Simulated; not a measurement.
These are the eigenvalues of the occupied orbitals of an atom or ion with whole-number occupations (eV). Calculated with a radial shooting solver on a logarithmic mesh with Libxc functionals: scalar-relativistic Kohn-Sham, PBEsol, spin-polarised, spherical densities, finite nucleus; Fermi nuclear charge, rms radius of each element as measured or else 0.836 A^(1/3) + 0.57 fm.

orbital  eigenvalue
1s        -152836.3
2s        -32147.80
2p        -26196.72
3s        -10506.85
3p        -8881.526
3d        -7712.264
4s        -4668.706
4p        -4091.751
4d        -3630.698

Which element is it, and in what charge state? The configuration may be excited. Open shells, if any, are filled with parallel spins first.

Answer. Z = 102, nobelium, charge +56: No56+ in [Kr] 4d10. The list shows which subshells hold electrons but not how many an open one holds; the 1s level, -5616.6 hartree, gives Z - s = 106.0 by -(Z - s)^2/2, which with screening and relativity narrows Z to a few neighbours, and the depths of the outer levels then fix element, charge and occupations together.

Time and hardware: the run behind this took 0.22 s on one thread (processor not recorded).
